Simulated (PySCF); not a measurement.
imidazole cation (C3H4N2), SMILES c1c[nH]cn1 (connectivity only; charge and spin as stated), charge +1, multiplicity 2. Atoms are numbered in the order given.

```xyz
9

C     -0.5885     1.0231     0.0000
C     -1.1089    -0.3406     0.0000
N     -0.0266    -1.1149     0.0000
C      1.0794    -0.2844     0.0000
N      0.7306     0.9997     0.0000
H     -1.1779     1.9439     0.0000
H     -2.1327    -0.7214     0.0000
H     -0.0123    -2.1357     0.0000
H      2.1029    -0.6693     0.0000
```
Charge +1, spin multiplicity 2.

Coordinates come from a PBE0-D3(BJ)/def2-SVP optimisation. The multiplicity is an assumed one; other spin states were not compared.

Two levels are set side by side: PBE/pcH-1 (PySCF) and PBE0/pcH-1 (PySCF). Contact hyperfine couplings, same geometry. Differences are taken from unrounded values.

```
quantity                        PBE
----------------------------  -----
A(iso) of 13C, atom C1 (MHz)   16.8
A(iso) of 13C, atom C2 (MHz)   28.4
A(iso) of 14N, atom N3 (MHz)   -7.3
A(iso) of 13C, atom C4 (MHz)   44.1
A(iso) of 14N, atom N5 (MHz)   -3.2
A(iso) of 1H, atom H6 (MHz)   -26.4
A(iso) of 1H, atom H7 (MHz)   -34.1
A(iso) of 1H, atom H8 (MHz)    -0.4
A(iso) of 1H, atom H9 (MHz)   -35.5
```

Question: These are the PBE values. What does PBE0 give? (Estimate from the structure and the level; the computed values follow.)

Answer: 
| quantity | PBE0 | PBE minus PBE0 |
|---|---|---|
| A(iso) of 13C, atom C1 (MHz) | 21.1 | -4.3 |
| A(iso) of 13C, atom C2 (MHz) | 34.7 | -6.3 |
| A(iso) of 14N, atom N3 (MHz) | -10.1 | 2.8 |
| A(iso) of 13C, atom C4 (MHz) | 53.7 | -9.6 |
| A(iso) of 14N, atom N5 (MHz) | -5.6 | 2.4 |
| A(iso) of 1H, atom H6 (MHz) | -30.7 | 4.4 |
| A(iso) of 1H, atom H7 (MHz) | -39.8 | 5.7 |
| A(iso) of 1H, atom H8 (MHz) | 2.1 | -2.5 |
| A(iso) of 1H, atom H9 (MHz) | -40.7 | 5.2 |

Rough cost on one machine, each run with all the roots and properties that it gave: PBE0 against PBE within a factor of 2.
